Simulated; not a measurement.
Values are calculated unless marked as measured or tabulated.
Removal energies from the neptunium ion Np6+, [Rn] 5f1, by Delta-SCF beside the eigenvalue of the level emptied. Level of theory: scalar-relativistic Kohn-Sham, LDA (Slater exchange, Perdew-Wang correlation), spin-polarised, spherical densities, finite nucleus; Fermi nuclear charge, rms radius of each element as measured or else 0.836 A^(1/3) + 0.57 fm (a radial shooting solver on a logarithmic mesh with Libxc functionals). Open shells are filled with parallel spins first.

removed from         final configuration  Delta-SCF (eV)  -eigenvalue (eV)
5f                                  [Rn]          83.457            74.697
6p                          [Hg] 5f1 6p5          94.508            87.909
6s            [Xe] 4f14 5d10 5f1 6s1 6p6          125.30            117.77
5d             [Xe] 4f14 5d9 5f1 6s2 6p6          189.94            179.30

Time and hardware: 5 timed runs behind this took 0.24 to 0.3 s of wall time each (median 0.28 s), on one thread (processor not recorded).
